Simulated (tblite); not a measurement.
Compound: CH12SSi4.
SMILES with atom numbers: `[CH3:1][S:2][Si@@H:3]([SiH3:4])[SiH2:5][SiH3:6]` (hydrogens: H7, H8, H9 on C1; H10 on Si3; H11, H12, H13 on Si4; H14, H15 on Si5; H16, H17, H18 on Si6)

Structure optimised with GFN2-xTB, isolated species.

**Question.** Give the optimised bond lengths and angles.

**Answer.** 
```csv
bond,length (Å)
C1–S2,1.817
S2–Si3,2.177
Si3–Si4,2.329
Si3–Si5,2.339
Si5–Si6,2.318
"C1–H7, C1–H8, C1–H9",1.086
Si3–H10,1.469
"Si4–H11, Si4–H12, Si4–H13",1.465
Si5–H14,1.475
Si5–H15,1.475
"Si6–H16, Si6–H17, Si6–H18",1.465
```

Bonds in one row agree within 0.01 Å and their mean is given. A selection of angles:
```csv
angle,degrees
S2–C1–H7,107.1
S2–C1–H8,109.7
H7–C1–H8,109.9
C1–S2–Si3,99.1
S2–Si3–Si4,109.0
S2–Si3–Si5,107.5
S2–Si3–H10,97.4
Si4–Si3–Si5,120.6
Si4–Si3–H10,110.6
Si5–Si3–H10,109.2
Si3–Si4–H11,116.0
Si3–Si4–H12,108.8
H11–Si4–H12,107.8
H11–Si4–H13,106.3
Si3–Si5–Si6,116.6
Si3–Si5–H14,105.8
Si3–Si5–H15,109.8
Si6–Si5–H14,110.9
Si6–Si5–H15,110.3
H14–Si5–H15,102.5
Si5–Si6–H16,111.2
Si5–Si6–H17,113.8
H16–Si6–H17,107.2
```

Torsions: C1–S2–Si3–Si4 -60° (synclinal); S2–Si3–Si5–Si6 98° (anticlinal).

Si4 (SiH3 silicon) is distorted tetrahedral (angles from 106.3° to 116.0°). The 3 Si–Si bonds span 2.318 Å (Si5–Si6, drawn single) to 2.339 Å (Si3–Si5, drawn single), a spread of 0.021 Å. Si5 (SiH2 silicon) is distorted tetrahedral (angles from 102.5° to 116.6°). S2 (sulfur bonded to C and Si) is bent (angle 99.1°). Of the pairs four or more bonds apart, Si4···H8 is among the closest relative to their van der Waals radii: 3.20 Å, 97 % of the sum of Bondi's values. Si3 (SiH silicon) is distorted tetrahedral (angles from 97.4° to 120.6°). Si6 (SiH3 silicon) is distorted tetrahedral (angles from 106.6° to 113.8°).

Point group: C1 (no symmetry element, even within 0.4 Å). GFN2-xTB frequencies show an imaginary mode (33i cm⁻¹), so the point is no minimum at that level. 3 starts were optimised and ended at 0.00, 0.04 and 0.70 kcal/mol (GFN2-xTB); the lowest of these is shown.

All values are computed, not measured.

Wall-clock times with 18 atoms in the input: GFN2-xTB harmonic vibrations run, 1 s; GFN2-xTB geometry optimisation, 2 s. They ran on one thread of Arm Neoverse V1. Each time covers all that its run computed. The hosts were shared with other jobs, which can slow a run.
